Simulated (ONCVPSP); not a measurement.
# How hard is this niobium (Nb) ONCV potential?

* Element: Nb (Z = 41)
* Generator: ONCVPSP 4.0.1
* Type: optimised norm-conserving Vanderbilt (ONCV)
* Functional: BLYP
* Relativity: fully relativistic
* Frozen core: [Ar] 3d10
* Valence charge: 13
* Reference configuration: 4s2 4p6 4d3 5s2
* Partial waves: 4s+5s: rc 1.65 bohr, ncon 5, nbas 9, qcut 6.6 1/bohr, 2 projectors; 4p: rc 1.90 bohr, ncon 4, nbas 8, qcut 6.5 1/bohr, 1 projector; 4d: rc 1.95 bohr, ncon 4, nbas 8, qcut 5.8 1/bohr, 2 projectors, debl 0.7 Ha
* Local potential: polynomial inside 1.10 bohr (lpopt 5, dvloc0 3 Ha)
* Core correction: Teter function, fcfact 1.75, rcfact 1.4

Open shells are filled in proportion to 2j + 1.

Question: For each optimised wave give the share of its norm inside rc, the residual kinetic energy above qcut (Ha) and the cutoffs (Ha) for errors of 10, 1, 0.1 and 0.01 mHa per electron.

Answer:

```tsv
wave	norm inside rc	residual KE	10 mHa	1 mHa	0.1 mHa	0.01 mHa
4s	0.892	2.6e-04	15.1	19.1	42.8	81.7
5s	0.044	7.1e-05	11.3	16.9	21.1	42.9
4p j=3/2	0.890	1.6e-06	8.3	10.7	12.8	14.9
4p j=1/2	0.903	8.7e-07	8.9	11.5	13.6	15.6
4d j=5/2	0.547	1.7e-04	11.2	14.5	19.5	57.0
d projector 2 j=5/2	0.171	1.7e-04	11.0	14.6	17.6	32.0
4d j=3/2	0.557	1.8e-04	11.3	14.6	21.4	57.4
d projector 2 j=3/2	0.169	1.8e-04	11.1	14.7	17.7	33.9
```

The occupied waves need 19 Ha and 43 Ha for 1 and 0.1 mHa.

Time and hardware: the ONCVPSP run behind this took 4.7 s (wall time) on one thread (processor not recorded).
